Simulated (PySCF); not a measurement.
Isomers of C5H14SSi side by side.

PySCF, B3LYP/def2-SVPD, density fitting, gas phase; each molecule at its own PBE0-D3(BJ)/def2-SVP geometry, one conformer. Singlet excitations by full TDDFT with frozen cores, triplets by Tamm–Dancoff TDDFT and ionisation energies by ΔSCF, from the lowest of the holes tried. 

Torsions of the conformers computed, which needn't be the lowest (atom-mapped SMILES):
- `[CH3:1][CH2:2][C@@H:3]([CH3:4])[CH2:5][S:6][SiH3:7]`: C1–C2–C3–C4 -63°, C2–C3–C5–S6 173°, C3–C5–S6–Si7 -67°
- `[CH3:1][C:2]([CH3:3])([CH3:4])[CH2:5][S:6][SiH3:7]`: C1–C2–C5–S6 -61°, C2–C5–S6–Si7 -177°
- `[CH3:1][S:2][SiH2:3][C:4]([CH3:5])([CH3:6])[CH3:7]`: C1–S2–Si3–C4 180°, S2–Si3–C4–C5 60°
- `[CH3:1][CH:2]([CH3:3])[CH2:4][CH2:5][S:6][SiH3:7]`: C1–C2–C4–C5 64°, C2–C4–C5–S6 -178°, C4–C5–S6–Si7 -68°
- `[CH3:1][CH2:2][CH2:3][CH2:4][CH2:5][S:6][SiH3:7]`: C1–C2–C3–C4 177°, C2–C3–C4–C5 66°, C3–C4–C5–S6 -178°, C4–C5–S6–Si7 -70°
- `[CH3:1][CH2:2][C@H:3]([CH3:4])[S:5][SiH2:6][CH3:7]`: C1–C2–C3–C4 -172°, C2–C3–S5–Si6 -144°, C3–S5–Si6–C7 -179°

Reference: `CC[C@@H](C)CS[SiH3]`, with HOMO energy -6.65 eV, LUMO energy -0.10 eV, lowest singlet excitation 5.44 eV, lowest triplet excitation 5.13 eV, mean polarisability 112.3 au, dipole moment 1.75 D and vertical ionisation energy 8.81 eV.

Changes against it:

```json
{"molecule": "CC(C)CCS[SiH3]", "Δ electronic energy (kcal/mol)": "-1.2", "Δ HOMO energy (eV)": "-0.01", "Δ LUMO energy (eV)": "-0.03", "Δ lowest singlet excitation (eV)": "-0.03", "Δ lowest triplet excitation (eV)": "-0.03", "Δ mean polarisability (au)": "+1.3", "Δ dipole moment (D)": "+0.08", "Δ vertical ionisation energy (eV)": "+0.03"}
{"molecule": "CCCCCS[SiH3]", "Δ electronic energy (kcal/mol)": "-0.7", "Δ HOMO energy (eV)": "-0.01", "Δ LUMO energy (eV)": "-0.02", "Δ lowest singlet excitation (eV)": "-0.03", "Δ lowest triplet excitation (eV)": "-0.03", "Δ mean polarisability (au)": "+1.9", "Δ dipole moment (D)": "+0.03", "Δ vertical ionisation energy (eV)": "+0.04"}
{"molecule": "CC[C@H](C)S[SiH2]C", "Δ electronic energy (kcal/mol)": "-10.8", "Δ HOMO energy (eV)": "+0.18", "Δ LUMO energy (eV)": "-0.02", "Δ lowest singlet excitation (eV)": "-0.19", "Δ lowest triplet excitation (eV)": "-0.17", "Δ mean polarisability (au)": "+1.1", "Δ dipole moment (D)": "-0.84", "Δ vertical ionisation energy (eV)": "-0.21"}
```

Rows whose labels were lost:

```json
{"row": "P", "Δ electronic energy (kcal/mol)": "-5.0", "Δ HOMO energy (eV)": "+0.13", "Δ LUMO energy (eV)": "-0.04", "Δ lowest singlet excitation (eV)": "-0.17", "Δ lowest triplet excitation (eV)": "-0.15", "Δ mean polarisability (au)": "+0.7", "Δ dipole moment (D)": "-0.89", "Δ vertical ionisation energy (eV)": "-0.05"}
{"row": "Q", "Δ electronic energy (kcal/mol)": "-1.7", "Δ HOMO energy (eV)": "+0.04", "Δ LUMO energy (eV)": "0.00", "Δ lowest singlet excitation (eV)": "+0.01", "Δ lowest triplet excitation (eV)": "+0.01", "Δ mean polarisability (au)": "+1.5", "Δ dipole moment (D)": "-0.28", "Δ vertical ionisation energy (eV)": "-0.01"}
```

**Question.** Which row belongs to which of `CC(C)(C)CS[SiH3]` and `CS[SiH2]C(C)(C)C`?

**Answer.** P = `CS[SiH2]C(C)(C)C` and Q = `CC(C)(C)CS[SiH3]`. P and Q are told apart most clearly by the dipole moment (-0.89 against -0.28 D); Q lies nearest to the labelled row of `CC(C)CCS[SiH3]`.

Time and hardware: 6 timed runs behind this (TDDFT B3LYP/def2-SVPD; inputs of 21 atoms) needed 4.1 to 5.3 min of wall time each (median 4.4 min), on one thread of Arm Neoverse N1 or Intel Xeon at 2.5 GHz. The hosts were shared with other jobs, which can slow a run.
